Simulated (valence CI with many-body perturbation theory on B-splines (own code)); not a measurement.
## Bk66+: electric-dipole lines

Computed by valence CI with perturbative core correlation (CI+MBPT): three valence electrons over a frozen Dirac-Fock core [Ar] 3d10, radial functions for each j: 11 s, 11 p, 10 d, 8 f, 5 g, 2 h, with the one-electron correlation potential Σ1, the two-electron term Σ2, the three-electron term Σ3, Breit, model QED; selected CI, second order for the rest, scaled by the run's own slope (own B-spline code, finite nucleus).

No measured spectrum was set against this ion. As an estimate, large intervals hold to a few tenths of a per cent, small ones and those within an open d or f shell to about a per cent.

Lines 1 to 50 of 543 in falling wavelength, among levels below 141.67 Ry, chosen from the strongest by gf and those to the six lowest levels. Wavelengths and rates use the calculated energies. Electric multipoles are in the length gauge, E1 and E2 with the static RPA response of the core. Weak lines are less certain than strong ones. Lines between different terms over intervals too small for the method are left out, as are lines whose strength nearly cancels. Where a level lies close to another of its J and parity, the split of strength between their lines is uncertain.

Levels are named by their leading jj configuration (3d3/2^4 stands for four electrons in 3d with j = 3/2), which in mixed levels can hold well under half, so a name can repeat and another be missing. Letters in brackets count levels of one name in rising energy.

```
λ vac (nm)                          Upper                       Lower   A (s⁻¹)  log gf  Branch %
     8.730     (4s 4p1/2 4p3/2) J=3/2 [a]          (4s^2 4p3/2) J=3/2  6.07e+09   -1.56       9.1
     8.517      (4p1/2 4p3/2 4f5/2) J=9/2  (4s 4p3/2 4f5/2) J=7/2 [b]  2.20e+10   -0.62       0.6
     8.478      (4p1/2 4d3/2 4d5/2) J=9/2  (4s 4d3/2 4d5/2) J=7/2 [b]  2.05e+10   -0.66       2.2
     8.249  (4p1/2 4p3/2 4d5/2) J=7/2 [b]  (4s 4p3/2 4d5/2) J=5/2 [b]  3.04e+10   -0.61       0.6
     8.207     (4p1/2 4p3/2 4f7/2) J=11/2  (4s 4p3/2 4f7/2) J=9/2 [c]  3.93e+10   -0.32       1.1
     8.124          (4p1/2 4d5/2^2) J=9/2          (4s 4d5/2^2) J=7/2  3.97e+10   -0.41       1.7
     8.100         (4s 4p1/2 4f5/2) J=7/2          (4s^2 4f5/2) J=5/2  4.47e+10   -0.45       5.9
     8.089  (4p1/2 4p3/2 4f7/2) J=9/2 [b]  (4s 4p3/2 4f7/2) J=7/2 [b]  3.18e+10   -0.51       1.0
     8.056         (4s 4p1/2 4d5/2) J=7/2          (4s^2 4d5/2) J=5/2  4.14e+10   -0.49       4.6
     7.994         (4s 4p1/2 4p3/2) J=5/2          (4s^2 4p3/2) J=3/2  3.58e+10   -0.69      99.9
     7.970      (4p1/2 4d3/2 4d5/2) J=9/2      (4s 4d3/2 4d5/2) J=9/2  2.39e+10   -0.64       2.5
     7.969         (4s 4p1/2 4f7/2) J=9/2          (4s^2 4f7/2) J=7/2  5.44e+10   -0.29      13.2
     7.790     (4s 4p1/2 4f7/2) J=7/2 [b]          (4s^2 4f7/2) J=7/2  4.30e+10   -0.50       8.8
     7.762     (4s 4p1/2 4f5/2) J=5/2 [b]          (4s^2 4f5/2) J=5/2  4.22e+10   -0.64       5.3
     7.683         (4s 4p1/2 4f7/2) J=5/2          (4s^2 4f7/2) J=7/2  5.12e+10   -0.57       8.1
     7.642          (4p1/2^2 4p3/2) J=3/2  (4s 4p1/2 4p3/2) J=3/2 [b]  3.88e+10   -0.87       1.3
     7.627     (4s 4p1/2 4d5/2) J=5/2 [b]          (4s^2 4d5/2) J=5/2  4.08e+10   -0.67       4.1
     7.602      (4p1/2 4p3/2 4d3/2) J=7/2      (4s 4p3/2 4d3/2) J=7/2  3.52e+10   -0.61       0.7
     7.592             (4s 4p1/2^2) J=1/2          (4s^2 4p1/2) J=1/2  8.36e+10   -0.84     100.0
     7.550          (4p1/2^2 4d5/2) J=5/2      (4s 4p1/2 4d5/2) J=3/2  4.37e+10   -0.65       4.2
     7.490      (4p1/2 4p3/2 4f5/2) J=7/2  (4s 4p3/2 4f5/2) J=7/2 [a]  3.20e+10   -0.67       0.7
     7.484          (4p1/2 4d5/2^2) J=3/2          (4s 4d5/2^2) J=5/2  7.11e+10   -0.62       3.1
     7.443          (4p1/2^2 4d5/2) J=5/2  (4s 4p1/2 4d5/2) J=5/2 [b]  5.36e+10   -0.57       5.1
     7.439  (4p1/2 4p3/2 4f7/2) J=7/2 [b]  (4s 4p3/2 4f7/2) J=5/2 [a]  3.93e+10   -0.58       1.0
     7.420      (4p1/2 4p3/2 4f5/2) J=9/2  (4s 4p3/2 4f7/2) J=9/2 [a]  3.41e+10   -0.55       0.9
     7.414          (4p1/2^2 4f5/2) J=5/2      (4s 4p1/2 4f5/2) J=3/2  5.47e+10   -0.57       5.0
     7.382          (4p1/2^2 4f5/2) J=5/2  (4s 4p1/2 4f5/2) J=5/2 [b]  6.61e+10   -0.49       6.0
     7.359          (4p1/2^2 4f7/2) J=7/2      (4s 4p1/2 4f7/2) J=5/2  7.44e+10   -0.32      11.8
     7.329          (4p1/2 4d5/2^2) J=7/2          (4s 4d5/2^2) J=9/2  7.50e+10   -0.32       2.7
     7.306          (4p1/2 4d5/2^2) J=9/2          (4s 4d5/2^2) J=9/2  3.97e+10   -0.50       1.7
     7.288  (4p1/2 4p3/2 4f7/2) J=5/2 [b]      (4s 4p3/2 4f7/2) J=3/2  6.95e+10   -0.48       1.4
     7.264          (4p1/2^2 4f7/2) J=7/2  (4s 4p1/2 4f7/2) J=7/2 [b]  7.56e+10   -0.32      11.9
     7.260  (4p1/2 4p3/2 4d5/2) J=3/2 [a]  (4s 4p3/2 4d5/2) J=5/2 [a]  7.68e+10   -0.62       1.5
     7.208     (4s 4p1/2 4p3/2) J=3/2 [b]          (4s^2 4p3/2) J=3/2  5.51e+10   -0.77       1.3
     7.151  (4p1/2 4p3/2 4f7/2) J=7/2 [c]  (4s 4p3/2 4f7/2) J=9/2 [b]  7.11e+10   -0.36       1.2
     7.130  (4p1/2 4p3/2 4f7/2) J=9/2 [b]  (4s 4p3/2 4f7/2) J=9/2 [b]  4.03e+10   -0.51       1.2
     7.115          (4p1/2^2 4f7/2) J=7/2      (4s 4p1/2 4f7/2) J=9/2  1.08e+11   -0.18      17.1
     7.100          (4p1/2^2 4f5/2) J=5/2      (4s 4p1/2 4f5/2) J=7/2  1.14e+11   -0.29      10.4
     7.099         (4s 4p1/2 4p3/2) J=1/2          (4s^2 4p3/2) J=3/2  6.32e+10   -1.02       0.9
     7.089          (4p1/2^2 4d3/2) J=3/2      (4s 4p1/2 4d3/2) J=5/2  1.23e+11   -0.43      41.1
     7.088  (4p1/2 4p3/2 4f7/2) J=5/2 [a]  (4s 4p3/2 4f7/2) J=7/2 [a]  5.30e+10   -0.62       1.1
     7.076          (4p1/2^2 4d5/2) J=5/2      (4s 4p1/2 4d5/2) J=7/2  1.11e+11   -0.30      10.7
     7.074  (4p1/2 4d3/2 4d5/2) J=7/2 [b]      (4s 4d3/2 4d5/2) J=9/2  7.58e+10   -0.34       1.0
     7.070  (4p1/2 4p3/2 4f7/2) J=9/2 [a]     (4s 4p3/2 4f7/2) J=11/2  8.59e+10   -0.19       1.6
     7.066  (4p1/2 4p3/2 4f7/2) J=7/2 [a]  (4s 4p3/2 4f7/2) J=9/2 [a]  8.28e+10   -0.30       1.3
     6.970  (4p1/2 4p3/2 4d5/2) J=7/2 [a]      (4s 4p3/2 4d5/2) J=9/2  9.06e+10   -0.28       1.8
     6.942  (4p1/2 4p3/2 4d5/2) J=5/2 [b]  (4s 4p3/2 4d5/2) J=7/2 [a]  5.43e+10   -0.63       0.9
     6.934          (4p1/2 4p3/2^2) J=3/2          (4s 4p3/2^2) J=5/2  9.58e+10   -0.56       1.0
     6.933     (4p1/2 4p3/2 4f7/2) J=11/2     (4s 4p3/2 4f7/2) J=11/2  5.58e+10   -0.32       1.6
     6.920          (4p1/2^2 4p3/2) J=3/2      (4s 4p1/2 4p3/2) J=5/2  1.29e+11   -0.43       4.3
```

Timing: the calculation behind this took 83 s (wall time) on one thread of Arm Neoverse V2. The host was shared with other jobs, which can slow a run.
